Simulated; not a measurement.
Question: Isoelectronic series with 85 electrons, all held in the configuration [Hg] 6p5, which need not be the ground one along the series. Calculated with a radial shooting solver on a logarithmic mesh with Libxc functionals: Dirac Kohn-Sham, PBEsol, spin-unpolarised, spherical densities, finite nucleus; open shells fill j = l - 1/2 first; Fermi nuclear charge, rms radius of each element as measured or else 0.836 A^(1/3) + 0.57 fm. Total energies (hartree) and orbital eigenvalues (eV):

ion,E (hartree),6p3/2,6p1/2
At,-22913.6025,-5.7915,-8.7520
Rn+,-23605.5087,-14.7795,-18.7425
Fr2+,-24311.2680,-25.3415,-30.4017
Ra3+,-25030.6278,-37.2395,-43.4961
Ac4+,-25764.0743,-50.3437,-57.9014
Th5+,-26510.9691,-64.5724,-73.5413
Pa6+,-27272.8189,-79.8680,-90.3651
U7+,-28048.0862,-96.1899,-108.3378
Pu9+,-29643.8829,-131.7904,-147.6371
Am10+,-30464.3761,-151.0243,-168.9339
Cm11+,-31300.8959,-171.1905,-191.3167
Bk12+,-32152.5484,-192.2765,-214.7802
Cf13+,-33019.9318,-214.2708,-239.3224
Es14+,-33903.7118,-237.1635,-264.9432
Fm15+,-34803.7896,-260.9469,-291.6447
Md16+,-35721.0052,-285.6137,-319.4309
No17+,-36655.4715,-311.1581,-348.3071
Lr18+,-37607.0389,-337.5757,-378.2798
Rf19+,-38577.0935,-364.8611,-409.3583
Db20+,-39565.5759,-393.0110,-441.5521
Sg21+,-40572.9254,-422.0221,-474.8723
Bh22+,-41599.6067,-451.8917,-509.3316
Hs23+,-42646.3906,-482.6171,-544.9444

Estimate the row of Np8+.

Answer: E (hartree) -28839.2020; 6p3/2 -113.5051; 6p1/2 -127.4343.

Run times: 24 timed runs behind this took 0.13 to 0.19 s of wall time each (median 0.14 s), on one thread (processor not recorded).
